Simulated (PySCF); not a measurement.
Cl4SW (SMILES [S]=[W]([Cl])([Cl])([Cl])[Cl]), singlet, geometry from GFN2-xTB (such geometries of metal compounds can be far from the true shape) (core potentials on W).

Here is a job for PySCF.
```python
from pyscf import gto, scf, dft

mol = gto.M(
    atom='''
W     0.05136557   -0.02213398    0.05443562
S     1.49823173   -0.64560426    1.58777894
Cl   -1.46040727    0.62930529   -1.54769376
Cl    0.27309176    2.15259903    0.49173666
Cl    1.19778788   -0.92365033   -1.63163749
Cl   -1.64416414   -1.15427854    0.95625937
''',
    basis='def2-svpd',
    ecp={'W': 'def2-svpd'},
    verbose=4,
)

mf = dft.RKS(mol)
mf.xc = 'blyp'
mf = mf.density_fit(auxbasis='def2-universal-jkfit')
mf.kernel()
```

Question: What does this run give for the dipole moment, total energy, number of basis functions, nuclear repulsion energy, HOMO-LUMO gap, HOMO energy?

Answer: 
* **dipole moment**: 0.74 D
* **total energy**: -2305.593682 Ha
* **number of basis functions**: 170
* **nuclear repulsion energy**: 711.4234 Eh
* **HOMO-LUMO gap**: 2.41 eV
* **HOMO energy**: -7.10 eV
